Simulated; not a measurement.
All-electron atom: the rutherfordium ion Rf1.5+ in [Rn] 5f14 6d1 7s1.5 (fractional occupations, a model configuration). Calculated with a radial shooting solver on a logarithmic mesh with Libxc functionals: scalar-relativistic Kohn-Sham, BLYP, spin-unpolarised, spherical densities, point nucleus.

Normalised radial functions P(r) = r R(r), r in bohr:

```
   r/bohr * 5d, o 6p, + 5f (the largest magnitude, 1.34, reaches the edge; | marks zero, & curves that meet)
 0.001236                             &
 0.001981                             &
 0.003176                             &
 0.005091                             &o
 0.008097                             & o
  0.01298                             +* o
  0.02081                             + * o
   0.0331                             +  o *
  0.05307                            o|+        *
  0.08508                        o    |    +     *
   0.1364                            &|         +
   0.2169             *               |      o    +
   0.3478                          o *+
   0.5575          +         o        |                          *
   0.8867        +                    |          o        *
    1.422                  +          |   *              o
    2.279                          +  *       o
    3.654                            +*o
    5.811                             &
    9.317                             &
```

5d: eigenvalue -181.72 eV, 2 radial nodes at r = 0.132, 0.351 bohr, <r> = 0.688 bohr, 90 % of the charge inside 0.997 bohr. 6p: eigenvalue -45.659 eV, 4 radial nodes at r = 0.0504, 0.143, 0.322, 0.708 bohr, <r> = 1.45 bohr, 90 % of the charge inside 2.10 bohr. 5f: eigenvalue -29.770 eV, 1 radial node at r = 0.344 bohr, <r> = 0.940 bohr, 90 % of the charge inside 1.48 bohr.

The run behind this took 0.26 s of wall time on one thread (processor not recorded).
